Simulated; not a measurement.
Molecular dynamics of CH₂BNOS

The input (input.yaml):

```yaml
crystal:
  periodic: [false, false, false]
  atoms:
    - { symbol: S, position_ang: [-1.789056, 1.218743, 0.380866] }
    - { symbol: B, position_ang: [-0.325956, 0.21824, 0.17717] }
    - { symbol: "N", position_ang: [0.467999, -0.31696, -0.98207] }
    - { symbol: C, position_ang: [1.130791, -0.778882, 0.02618] }
    - { symbol: O, position_ang: [0.498865, -0.354869, 1.214775] }
    - { symbol: H, position_ang: [-1.966172, 1.351536, -0.964203] }
    - { symbol: H, position_ang: [2.044628, -1.405808, 0.101682] }
basis:
  gaussian: { orbitals: def2-SVP }
hamiltonian:
  xc: pbe
md:
  timestep: 0.5
  n_steps: 300
  ensemble: nve
  temperature: 1000.0
  initial_velocities: maxwell_boltzmann
  seed: 374397
  masses: [{ species: H, mass: 2.014 }]
scf:
  lower_state_search: "off"
```

Launched with:

```bash
$ dft run input.yaml --threads 1 --pin off --max-ram 2048MiB --backend cpu --events-out ev --progress --plain --runs-dir out
```

It starts from a relaxed structure.

Output, in part (step lines, the closing report, with atoms numbered from 0):

```
md step     0: t =     0.00 fs  T =  1000.0 K  F+E_penalty+E_count = -16100.72344019 eV  E_kin = 0.646300 eV  conserved = -16100.07714020 eV  (20 SCF iters)
md step     1: t =     0.50 fs  T =   989.6 K  F+E_penalty+E_count = -16100.71658829 eV  E_kin = 0.639554 eV  conserved = -16100.07703473 eV  (23 SCF iters)
md step     2: t =     1.00 fs  T =   960.0 K  F+E_penalty+E_count = -16100.69728767 eV  E_kin = 0.620435 eV  conserved = -16100.07685223 eV  (23 SCF iters)
md step     3: t =     1.50 fs  T =   915.4 K  F+E_penalty+E_count = -16100.66826383 eV  E_kin = 0.591633 eV  conserved = -16100.07663099 eV  (23 SCF iters)
md step     4: t =     2.00 fs  T =   861.1 K  F+E_penalty+E_count = -16100.63292508 eV  E_kin = 0.556523 eV  conserved = -16100.07640250 eV  (23 SCF iters)
md step     5: t =     2.50 fs  T =   802.5 K  F+E_penalty+E_count = -16100.59485531 eV  E_kin = 0.518665 eV  conserved = -16100.07619044 eV  (23 SCF iters)
md step     6: t =     3.00 fs  T =   744.9 K  F+E_penalty+E_count = -16100.55742588 eV  E_kin = 0.481416 eV  conserved = -16100.07600969 eV  (23 SCF iters)
md step     7: t =     3.50 fs  T =   692.6 K  F+E_penalty+E_count = -16100.52352400 eV  E_kin = 0.447652 eV  conserved = -16100.07587199 eV  (23 SCF iters)
[... lines left out ...]
md step   297: t =   148.50 fs  T =   825.9 K  F+E_penalty+E_count = -16100.61055343 eV  E_kin = 0.533806 eV  conserved = -16100.07674745 eV  (21 SCF iters)
md step   298: t =   149.00 fs  T =   808.0 K  F+E_penalty+E_count = -16100.59882709 eV  E_kin = 0.522212 eV  conserved = -16100.07661542 eV  (21 SCF iters)
md step   299: t =   149.50 fs  T =   780.3 K  F+E_penalty+E_count = -16100.58072720 eV  E_kin = 0.504278 eV  conserved = -16100.07644887 eV  (21 SCF iters)
md step   300: t =   150.00 fs  T =   746.7 K  F+E_penalty+E_count = -16100.55886409 eV  E_kin = 0.482591 eV  conserved = -16100.07627345 eV  (21 SCF iters)
Total energy: -16100.55889219 eV, -591.6846259372 hartree
Atom 0 at    -1.797647     1.212448     0.387178 Å, force    -0.313491     0.015558     0.000269 eV/Å
Atom 1 at    -0.333865     0.222983     0.170958 Å, force     0.807755     0.309632    -0.644101 eV/Å
Atom 2 at     0.540143    -0.269881    -0.992671 Å, force    -1.552802     0.877907    -0.125480 eV/Å
Atom 3 at     1.077076    -0.793324     0.036971 Å, force     2.558924    -2.371288    -0.224447 eV/Å
Atom 4 at     0.530275    -0.361693     1.210091 Å, force    -1.094130     0.491328     0.498866 eV/Å
Atom 5 at    -2.070691     1.439069    -0.943255 Å, force     0.283084    -0.192884     0.274274 eV/Å
Atom 6 at     1.897433    -1.605687     0.060175 Å, force    -0.689340     0.869747     0.220620 eV/Å
Dipole moment:    -0.154711     0.033168    -0.005699 e Å
```

The steps, from the saved trajectory:

```json
{"time (fs)": "0.0", "T (K)": "1000", "potential energy less start (eV)": "0.000", "conserved less start (meV/atom)": "0.00"}
{"time (fs)": "5.0", "T (K)": "596", "potential energy less start (eV)": "0.263", "conserved less start (meV/atom)": "0.19"}
{"time (fs)": "10.0", "T (K)": "455", "potential energy less start (eV)": "0.353", "conserved less start (meV/atom)": "0.14"}
{"time (fs)": "15.0", "T (K)": "445", "potential energy less start (eV)": "0.359", "conserved less start (meV/atom)": "0.06"}
{"time (fs)": "20.0", "T (K)": "349", "potential energy less start (eV)": "0.422", "conserved less start (meV/atom)": "0.18"}
{"time (fs)": "25.0", "T (K)": "594", "potential energy less start (eV)": "0.264", "conserved less start (meV/atom)": "0.15"}
{"time (fs)": "30.0", "T (K)": "695", "potential energy less start (eV)": "0.198", "conserved less start (meV/atom)": "0.06"}
{"time (fs)": "35.0", "T (K)": "603", "potential energy less start (eV)": "0.258", "conserved less start (meV/atom)": "0.14"}
{"time (fs)": "40.0", "T (K)": "517", "potential energy less start (eV)": "0.314", "conserved less start (meV/atom)": "0.19"}
{"time (fs)": "45.0", "T (K)": "404", "potential energy less start (eV)": "0.386", "conserved less start (meV/atom)": "0.10"}
{"time (fs)": "50.0", "T (K)": "319", "potential energy less start (eV)": "0.441", "conserved less start (meV/atom)": "0.15"}
{"time (fs)": "55.0", "T (K)": "246", "potential energy less start (eV)": "0.489", "conserved less start (meV/atom)": "0.19"}
{"time (fs)": "60.0", "T (K)": "306", "potential energy less start (eV)": "0.449", "conserved less start (meV/atom)": "0.12"}
{"time (fs)": "65.0", "T (K)": "596", "potential energy less start (eV)": "0.262", "conserved less start (meV/atom)": "0.09"}
{"time (fs)": "70.0", "T (K)": "476", "potential energy less start (eV)": "0.340", "conserved less start (meV/atom)": "0.21"}
{"time (fs)": "75.0", "T (K)": "558", "potential energy less start (eV)": "0.287", "conserved less start (meV/atom)": "0.12"}
{"time (fs)": "80.0", "T (K)": "616", "potential energy less start (eV)": "0.249", "conserved less start (meV/atom)": "0.08"}
{"time (fs)": "85.0", "T (K)": "228", "potential energy less start (eV)": "0.501", "conserved less start (meV/atom)": "0.27"}
{"time (fs)": "90.0", "T (K)": "521", "potential energy less start (eV)": "0.310", "conserved less start (meV/atom)": "0.08"}
{"time (fs)": "95.0", "T (K)": "445", "potential energy less start (eV)": "0.360", "conserved less start (meV/atom)": "0.13"}
{"time (fs)": "100.0", "T (K)": "397", "potential energy less start (eV)": "0.391", "conserved less start (meV/atom)": "0.21"}
{"time (fs)": "105.0", "T (K)": "611", "potential energy less start (eV)": "0.252", "conserved less start (meV/atom)": "0.11"}
{"time (fs)": "110.0", "T (K)": "618", "potential energy less start (eV)": "0.248", "conserved less start (meV/atom)": "0.12"}
{"time (fs)": "115.0", "T (K)": "644", "potential energy less start (eV)": "0.231", "conserved less start (meV/atom)": "0.18"}
{"time (fs)": "120.0", "T (K)": "595", "potential energy less start (eV)": "0.262", "conserved less start (meV/atom)": "0.12"}
{"time (fs)": "125.0", "T (K)": "353", "potential energy less start (eV)": "0.419", "conserved less start (meV/atom)": "0.13"}
{"time (fs)": "130.0", "T (K)": "295", "potential energy less start (eV)": "0.457", "conserved less start (meV/atom)": "0.20"}
{"time (fs)": "135.0", "T (K)": "364", "potential energy less start (eV)": "0.412", "conserved less start (meV/atom)": "0.14"}
{"time (fs)": "140.0", "T (K)": "398", "potential energy less start (eV)": "0.390", "conserved less start (meV/atom)": "0.14"}
{"time (fs)": "145.0", "T (K)": "648", "potential energy less start (eV)": "0.229", "conserved less start (meV/atom)": "0.18"}
{"time (fs)": "150.0", "T (K)": "747", "potential energy less start (eV)": "0.165", "conserved less start (meV/atom)": "0.12"}
```

The run went to its last step. The conserved energy stayed within 0.27 meV per atom of its start (net change 0.12 meV per atom), so the integration is sound. The temperature averaged 0.50 of the 1000 K drawn at the start: a run that starts near a minimum puts about half its kinetic energy into the potential. A run of 0.15 ps of so small a system gives no equilibrium averages.

The same pairs are bonded in the first frame and the last. Pairs count as bonded within 1.25 times the sum of covalent radii (0.12 Å more for H–H).

Last frame:

```xyz
7
Properties=species:S:1:pos:R:3
S -1.798 1.212 0.387
B -0.334 0.223 0.171
N 0.540 -0.270 -0.993
C 1.077 -0.793 0.037
O 0.530 -0.362 1.210
H -2.071 1.439 -0.943
H 1.897 -1.606 0.060
```

The run took 7.3 min on 1 CPU thread of a shared host.
